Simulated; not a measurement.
The numbers below are computed, except where a source is named.
The nuclear charge of neutral berkelium is varied continuously with 97 electrons held in [Rn] 5f9 7s2. Code: a radial shooting solver on a logarithmic mesh with Libxc functionals. Model: non-relativistic Kohn-Sham, PBE, spin-polarised, spherical densities, point nucleus; open shells are filled with parallel spins first (spin-orbit coupling, left out, can overturn this in heavy ions); relativity is left out, which matters for an element this heavy. By the Hellmann-Feynman theorem dE/dZ = E(electron-nucleus)/Z, the electronic potential at the nucleus.

| Z | E (hartree) | E(electron-nucleus)/Z (hartree) | HOMO | e(HOMO) (eV) | <r> HOMO (bohr) |
|---|---|---|---|---|---|
| 96.8 | -28962.5083 | -710.047 | 7s | -2.224 | 5.037 |
| 96.9 | -29033.5613 | -711.013 | 7s | -2.711 | 4.899 |
| 97 | -29104.7108 | -711.978 | 7s | -3.218 | 4.774 |
| 97.1 | -29175.9568 | -712.942 | 7s | -3.744 | 4.660 |
| 97.2 | -29247.2992 | -713.905 | 7s | -4.289 | 4.556 |
| 97.3 | -29318.7379 | -714.868 | 7s | -4.850 | 4.460 |
| 97.4 | -29390.2728 | -715.831 | 7s | -5.428 | 4.371 |
| 97.5 | -29461.9040 | -716.792 | 7s | -6.021 | 4.288 |
| 97.6 | -29533.6313 | -717.753 | 7s | -6.630 | 4.210 |
| 97.7 | -29605.4546 | -718.714 | 7s | -7.253 | 4.137 |
| 97.8 | -29677.3740 | -719.674 | 7s | -7.890 | 4.069 |
| 97.9 | -29749.3895 | -720.634 | 7s | -8.541 | 4.005 |
| 98 | -29821.5008 | -721.593 | 7s | -9.206 | 3.943 |

The central difference of E at Z = 97 is -711.978 hartree, to compare with the third column; the second derivative is -9.65 hartree.

Cost: 13 timed runs behind this took 0.27 to 0.32 s of wall time each (median 0.29 s), on one thread (processor not recorded).
